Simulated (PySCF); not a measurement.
isobutene (C₄H₈), singlet, at a GFN2-xTB geometry; SVWN5/6-31G* in PySCF.

Starting point, a job that works:

The PySCF input:
```python
from pyscf import gto, scf, dft

mol = gto.Mole()
mol.atom = '''
    C    -0.003583   -0.007268    1.449531
    C    -0.000314   -0.000637    0.127043
    H    -0.002796    0.903902    2.023744
    H    -0.007186   -0.924151    2.014567
    C     0.004712    1.267277   -0.672192
    H     0.005227    2.140049   -0.024851
    H     0.885835    1.305480   -1.312337
    H    -0.873056    1.309725   -1.316663
    C    -0.001358   -1.260473   -0.684882
    H    -0.005051   -2.139692   -0.046336
    H    -0.879304   -1.292232   -1.329725
    H     0.879587   -1.296478   -1.325398
'''
mol.basis = '6-31g*'
mol.charge = 0
mol.spin = 0
mol.verbose = 4
mol.build()

mf = dft.RKS(mol)
mf.xc = 'lda,vwn'
mf.kernel()
```

It converges to -155.70305 Eh.

Edit:
```diff
 mol.spin = 0
+mol.max_memory = 4
 mol.build()
```

**Question.** What does the program do after this edit?

**Answer.** max_memory was typed in GB, but PySCF reads MB. The program accepts it and gives the same energy as the correct input, -155.70305 Eh, so here the slip does no harm to the result. The run is slower, though: roughly 7 s of CPU time against 3 s, on shared cores.

Edit:
```diff
 mol.charge = 0
-mol.spin = 0
+mol.spin = 1
 mol.build()
```

**Question.** What happens when this is run?

**Answer.** spin was given the multiplicity 2S+1, but PySCF reads 2S. The program stops before any SCF cycle: `RuntimeError: Electron number 32 and spin 1 are not consistent`.

Edit:
```diff
 mol.spin = 0
+mol.unit = 'Bohr'
 mol.build()
```

**Question.** What happens when this is run?

**Answer.** unit='Bohr' was typed over coordinates in ångström. The run ends without an error, but with the wrong result: -146.40075 Eh against -155.70305 Eh for the correct input (9.30 Eh). Signs: nuclear repulsion 227.58 Eh in place of 120.43 Eh.
